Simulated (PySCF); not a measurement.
Ligand exchange on a metal centre used in film growth or etching (Zr N(CH3)2-Br). All species are isolated molecules in the gas phase. One relaxed conformer stands for each flexible species; it need not be the lowest.

The charge on the central atom (Mulliken) from two functionals at the same geometries (PBE-D3(BJ)/def2-SVP), both in PySCF: PBE-D3(BJ)/def2-TZVP and B3LYP-D3(BJ)/def2-TZVP. B3LYP has the VWN-RPA correlation part, as in Gaussian. 

```csv
species,PBE-D3(BJ)/def2-TZVP (e),B3LYP-D3(BJ)/def2-TZVP (e)
1 of 4 N(CH3)2 replaced by Br ([Zr(N(CH3)2)3(Br)]),1.00,1.26
3 of 4 N(CH3)2 replaced by Br,1.11,1.26
4 of 4 N(CH3)2 replaced by Br ([Zr(Br)4]),1.14,1.25
```

Over these rows, drawn at random from the members with no instability flagged (it was tested for open shells, ions and some series alone), PBE minus B3LYP-D3(BJ): mean -0.17 e, from -0.26 e to -0.11 e.
